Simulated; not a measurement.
Species: Li+. Configuration: [He].

All-electron calculation, Dirac Kohn-Sham, LDA (Slater exchange, Perdew-Zunger correlation), spin-unpolarised, spherical densities, point nucleus. Program: a radial shooting solver on a logarithmic mesh with Libxc functionals.

Energy parts (eV):
part                    energy
total                 -194.353
kinetic                192.058
electron-nucleus      -433.065
Hartree                 88.271
exchange-correlation   -41.617

Orbitals (lengths in bohr, moments of r in powers of bohr; <r^-3> diverges for s and p1/2; r(max) is where P^2 peaks):
orbital  occ.  eigenvalue (eV)     <r>  <r^-3>  r(max)   <r^2>  small-component weight
1s1/2       2         -59.5880  0.5848       -  0.3648  0.4683                9.39e-05

The highest occupied level is 1s1/2 at -59.588 eV. For comparison, the ionisation energy in NIST's Atomic Spectra Database is 75.640 eV (theoretical). In exact Kohn-Sham theory the highest level is minus the ionisation energy, but local and semilocal functionals leave it too shallow, through self-interaction and a potential that decays too fast; potentials with the right tail come closer. The density falls to 0.001 e/bohr^3 at r = 1.86 bohr. Summed over all electrons, <r^2> = 0.9366 bohr^2, which gives a Langevin (diamagnetic) susceptibility term of -0.742 x 10^-6 cm^3/mol.

Cost: the calculation behind this took 0.02 s of wall time on one thread of AMD EPYC 7R43. The host was shared with other jobs.
